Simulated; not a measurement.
All-electron atom: Am+ in [Rn] 5f7.25 7s0.75 (fractional occupations, a model configuration). Method: Dirac Kohn-Sham, SOGGA, spin-unpolarised, spherical densities, finite nucleus; open shells fill j = l - 1/2 first; Fermi nuclear charge, rms radius 5.9048 fm; computed with a radial shooting solver on a logarithmic mesh with Libxc functionals. Some entries of the table are withheld. Estimate them.

| orbital | occ. | eigenvalue (Ry) | <1/r> (bohr^-1) |
|---|---|---|---|
| 1s1/2 | 2 | -9190.402 | 129.7 |
| 2s1/2 | 2 | -1737.912 | 33.05 |
| 2p1/2 | 2 | (1) | 33.07 |
| 2p3/2 | 4 | (2) | 23.65 |
| 3s1/2 | 2 | -443.3651 | 11.99 |
| 3p1/2 | 2 | -416.4601 | 11.91 |
| 3p3/2 | 4 | -339.7567 | 9.415 |
| 3d3/2 | 4 | (3) | (4) |
| 3d5/2 | 6 | (5) | (6) |
| 4s1/2 | 2 | -115.1840 | 5.145 |
| 4p1/2 | 2 | -102.8410 | (7) |
| 4p3/2 | 4 | -82.51354 | (8) |
| 4d3/2 | 4 | -62.77527 | 4.006 |
| 4d5/2 | 6 | -59.07492 | 3.835 |
| 4f5/2 | 6 | -33.08462 | 3.581 |
| 4f7/2 | 8 | -32.09377 | 3.517 |
| 5s1/2 | 2 | (9) | 2.307 |
| 5p1/2 | 2 | -21.14353 | 2.197 |
| 5p3/2 | 4 | -16.14118 | 1.873 |
| 5d3/2 | 4 | -8.89132 | 1.651 |
| 5d5/2 | 6 | -8.14789 | 1.584 |
| 6s1/2 | 2 | -4.07137 | 0.9583 |
| 6p1/2 | 2 | -2.65267 | 0.8441 |
| 6p3/2 | 4 | -1.88605 | 0.7037 |
| 7s1/2 | 0.75 | -0.62688 | 0.3316 |
| 5f5/2 | 6 | -0.57951 | 1.012 |
| 5f7/2 | 1.25 | -0.49708 | 0.9750 |
| 6d3/2 | 0 | -0.47495 | 0.4227 |
| 6d5/2 | 0 | -0.43664 | 0.3960 |
| 7p1/2 | 0 | -0.39750 | 0.2614 |
| 7p3/2 | 0 | -0.33301 | 0.2267 |

Answer. 
(1) 2p1/2 eigenvalue (Ry): -1679.982
(2) 2p3/2 eigenvalue (Ry): -1349.838
(3) 3d3/2 eigenvalue (Ry): -296.7606
(4) 3d3/2 <1/r> (bohr^-1): 9.320
(5) 3d5/2 eigenvalue (Ry): -281.4740
(6) 3d5/2 <1/r> (bohr^-1): 8.833
(7) 4p1/2 <1/r> (bohr^-1): 5.040
(8) 4p3/2 <1/r> (bohr^-1): 4.182
(9) 5s1/2 eigenvalue (Ry): -26.07306

Run time: the run behind this took 0.17 s (wall time) on one thread (processor not recorded).
